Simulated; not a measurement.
The numbers below are computed, except where a source is named.
All-electron atom: Og in [Rn] 5f14 6d10 7s2 7p6 (a chosen configuration; the ground configuration is not known).

Code: a radial shooting solver on a logarithmic mesh with Libxc functionals. Model: Dirac Kohn-Sham, LDA (Slater exchange, Perdew-Wang correlation), spin-unpolarised, spherical densities, finite nucleus; Fermi nuclear charge, rms radius 6.14 fm (estimated from 0.836 A^(1/3) + 0.57 fm).

Energy parts (eV):
total: -1491600.85
kinetic: 2278218.58
electron-nucleus: -4268769.29
Hartree: 519583.07
exchange-correlation: -20633.20

Orbitals (lengths in bohr, moments of r in powers of bohr):
| orbital | occ. | eigenvalue (eV) | <1/r> | small-component weight |
|---|---|---|---|---|
| 1s1/2 | 2 | -221393.5 | 214.6 | 2.36e-01 |
| 2s1/2 | 2 | -46239.37 | 58.83 | 5.92e-02 |
| 2p1/2 | 2 | -45368.71 | 60.76 | 6.05e-02 |
| 2p3/2 | 4 | -30611.48 | 30.63 | 4.34e-02 |
| 3s1/2 | 2 | -12556.74 | 20.21 | 2.08e-02 |
| 3p1/2 | 2 | -12067.44 | 20.56 | 2.11e-02 |
| 3p3/2 | 4 | -8465.710 | 12.58 | 1.60e-02 |
| 3d3/2 | 4 | -7633.845 | 12.47 | 1.59e-02 |
| 3d5/2 | 6 | -7064.291 | 11.44 | 1.50e-02 |
| 4s1/2 | 2 | -3695.088 | 8.504 | 8.25e-03 |
| 4p1/2 | 2 | -3440.874 | 8.520 | 8.24e-03 |
| 4p3/2 | 4 | -2395.974 | 5.817 | 6.27e-03 |
| 4d3/2 | 4 | -1986.344 | 5.652 | 6.04e-03 |
| 4d5/2 | 6 | -1828.620 | 5.279 | 5.66e-03 |
| 4f5/2 | 6 | -1293.173 | 5.075 | 5.30e-03 |
| 4f7/2 | 8 | -1245.952 | 4.937 | 5.15e-03 |
| 5s1/2 | 2 | -1021.488 | 3.939 | 3.24e-03 |
| 5p1/2 | 2 | -902.1246 | 3.866 | 3.15e-03 |
| 5p3/2 | 4 | -589.7561 | 2.819 | 2.33e-03 |
| 5d3/2 | 4 | -412.4023 | 2.624 | 2.09e-03 |
| 5d5/2 | 6 | -370.1698 | 2.469 | 1.93e-03 |
| 6s1/2 | 2 | -218.5893 | 1.801 | 1.06e-03 |
| 6p1/2 | 2 | -171.5225 | 1.704 | 9.67e-04 |
| 5f5/2 | 6 | -157.1851 | 2.140 | 1.51e-03 |
| 5f7/2 | 8 | -147.3732 | 2.083 | 1.45e-03 |
| 6p3/2 | 4 | -96.7978 | 1.264 | 6.44e-04 |
| 6d3/2 | 4 | -39.3978 | 1.039 | 4.48e-04 |
| 6d5/2 | 6 | -32.3938 | 0.9681 | 3.96e-04 |
| 7s1/2 | 2 | -27.2017 | 0.7319 | 2.25e-04 |
| 7p1/2 | 2 | -14.8667 | 0.6272 | 1.66e-04 |
| 7p3/2 | 4 | -5.7026 | 0.4253 | 7.70e-05 |

The highest occupied level is 7p3/2 at -5.703 eV. Summed over all electrons, <r^2> = 98.56 bohr^2, which gives a Langevin (diamagnetic) susceptibility term of -78.1 x 10^-6 cm^3/mol. The electron density at the nucleus is 6.072e+07 e/bohr^3.

Timing: the calculation behind this needed 0.21 s (wall time) on one thread (processor not recorded).
